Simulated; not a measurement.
Am IV, 92 electrons, occupied as [Rn] 5f5.5 6d0.5 (fractional occupations, a model configuration). All-electron calculation, Dirac Kohn-Sham, exchange-only B88, spin-unpolarised, spherical densities, point nucleus; open shells fill j = l - 1/2 first. Program: a radial shooting solver on a logarithmic mesh with Libxc functionals.

Spin-orbit splittings of the eigenvalues, e(l+1/2) - e(l-1/2), with zeta = 2 splitting/(2l+1) and mean radii in bohr:

2p: occ. 6; splitting (eV) 4500; zeta (eV) 3000; <r> j=l-1/2 0.04332; <r> j=l+1/2 0.05398
3p: occ. 6; splitting (eV) 1046; zeta (eV) 697.2; <r> j=l-1/2 0.1314; <r> j=l+1/2 0.1505
3d: occ. 10; splitting (eV) 208.0; zeta (eV) 83.22; <r> j=l-1/2 0.1295; <r> j=l+1/2 0.1351
4p: occ. 6; splitting (eV) 277.1; zeta (eV) 184.7; <r> j=l-1/2 0.3014; <r> j=l+1/2 0.3388
4d: occ. 10; splitting (eV) 50.35; zeta (eV) 20.14; <r> j=l-1/2 0.3342; <r> j=l+1/2 0.3452
4f: occ. 14; splitting (eV) 13.48; zeta (eV) 3.853; <r> j=l-1/2 0.3313; <r> j=l+1/2 0.3367
5p: occ. 6; splitting (eV) 68.30; zeta (eV) 45.53; <r> j=l-1/2 0.6489; <r> j=l+1/2 0.7284
5d: occ. 10; splitting (eV) 10.20; zeta (eV) 4.079; <r> j=l-1/2 0.8069; <r> j=l+1/2 0.8345
5f: occ. 5.5; splitting (eV) 1.300; zeta (eV) 0.3714; <r> j=l-1/2 1.220; <r> j=l+1/2 1.251
6p: occ. 6; splitting (eV) 11.56; zeta (eV) 7.709; <r> j=l-1/2 1.515; <r> j=l+1/2 1.740
6d: occ. 0.5; splitting (eV) 0.9560; zeta (eV) 0.3824; <r> j=l-1/2 2.389; <r> j=l+1/2 2.481

Timing: the calculation behind this took 0.3 s of wall time on one thread (processor not recorded).
